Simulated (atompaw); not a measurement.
How hard is this thorium PAW (atompaw) potential?

thorium (Th), PAW, made with atompaw 4.2.0.5 (LDA (PW92), scalar-relativistic). Core [Xe] 4f14, reference 5d10 5f0 6s2 6p6 6d2 7s2 7p0. Waves: 6s (bound): rc 1.75 bohr; 7s (bound): rc 3.00 bohr; 6p (bound): rc 3.00 bohr; 7p (bound, empty): rc 3.00 bohr; 5d (bound): rc 1.10 bohr; 6d (bound): rc 3.00 bohr; 5f (bound, empty): rc 3.00 bohr; 5f channel at 1 Ry: rc 1.25 bohr. Local part: troulliermartins scheme with l = 4 at 0.5 Ry, radius 2.10 bohr. Core correction: smooth core density matched at 2.70 bohr. Augmentation charge: sinc compensation charge, radius 2.45 bohr; PAW radius 3.00 bohr; waves and projectors: modrrkj vanderbiltortho.

The pseudo-atom Hamiltonian at the reference potential is diagonalised in spherical Bessel functions j_l(qr) that vanish at 20 bohr, with q² up to the cutoff. All-electron valence levels (Ry): 6s -3.3934, 7s -0.3357, 6p -1.7257, 7p -0.0981, 5d -6.6861, 6d -0.2357, 5f -0.2934.

Question: How do the lowest levels (Ry) of each channel move with the cutoff, and are there ghosts?

Answer:

```csv
cutoff (Ry),s #1,s #2,s #3,s #4,p #1,p #2,p #3,p #4,d #1,d #2,f #1,Σ f·Δε (mRy)
8,-3.3823,-0.3356,0.0013,0.1138,-1.7257,-0.0978,0.0510,0.1847,-1.8264,0.0185,-0.2587,49128.0
15,-3.3904,-0.3357,0.0013,0.1138,-2.9618,-1.7256,-0.0980,0.0509,-3.1752,-0.2165,-0.2930,35154.0
30,-3.3931,-0.3357,-0.2056,0.0014,-3.9325,-1.7257,-0.0980,0.0509,-5.6383,-0.2354,-0.2934,10479.2
45,-3.3933,-0.7053,-0.3357,0.0014,-3.9954,-1.7257,-0.0980,0.0509,-6.4830,-0.2356,-0.2934,2031.1
70,-3.3934,-0.7401,-0.3357,0.0014,-3.9965,-1.7257,-0.0980,0.0509,-6.6829,-0.2357,-0.2934,31.6
100,-3.3934,-0.7430,-0.3357,0.0014,-3.9965,-1.7257,-0.0980,0.0509,-6.6847,-0.2357,-0.2934,13.9
160,-3.3934,-0.7430,-0.3357,0.0014,-3.9966,-1.7257,-0.0980,0.0509,-6.6860,-0.2357,-0.2934,1.2
230,-3.3934,-0.7431,-0.3357,0.0014,-3.9966,-1.7257,-0.0980,0.0509,-6.6860,-0.2357,-0.2934,0.2
400,-3.3934,-0.7431,-0.3357,0.0014,-3.9966,-1.7257,-0.0980,0.0509,-6.6861,-0.2357,-0.2934,0.0
```

Result: ghost states, extra bound levels that the all-electron valence spectrum of the same l lacks: p at -54.4 eV, s at -10.1 eV (a true bound ghost makes a file unfit for plane-wave use); 10 mRy is reached at 110 Ry and 1 mRy at 180 Ry.

Timing: the atompaw run behind this needed 14 s of wall time on one thread (processor not recorded).
